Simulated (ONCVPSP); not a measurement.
**LDA (Perdew-Wang 92) ONCV dataset for actinium (Ac), fully relativistic all-electron reference.**

```
Element                 : Ac (Z = 89)
Generator               : ONCVPSP 4.0.1
Type                    : optimised norm-conserving Vanderbilt (ONCV)
Functional              : LDA (Perdew-Wang 92)
Relativity              : fully relativistic
Frozen core             : [Xe] 4f14 5d10
Valence charge          : 11
Reference configuration : 6s2 6p6 6d1 7s2
Partial waves           : 6s+7s: rc 3.05 bohr, ncon 4, nbas 7, qcut 3.1 1/bohr, 2 projectors; 6p: rc 2.05 bohr, ncon 3, nbas 6, qcut 4.6 1/bohr, 2 projectors, debl 3.5 Ha; 6d: rc 3.25 bohr, ncon 4, nbas 9, qcut 3.2 1/bohr, 2 projectors, debl 3.7 Ha; f scattering state at 0.11 Ha: rc 3.45 bohr, ncon 5, nbas 9, qcut 2.8 1/bohr, 2 projectors, debl 2.3 Ha
Local potential         : polynomial inside 1.50 bohr (lpopt 3, dvloc0 4 Ha)
Core correction         : Teter function, fcfact 2.5, rcfact 1.25
```

Open shells are filled in proportion to 2j + 1.

**Question.** Does the generator finish with these settings?

**Answer.** No. ONCVPSP 4.0.1 stopped with "ERROR pspot: first pseudo wave function has node, program will stop": the optimised pseudo-wave of the first projector has a node, so the radial equation cannot be inverted for a potential. It happened in the f channel.

The ONCVPSP run behind this lasted 2.8 s of wall time on one thread (processor not recorded).
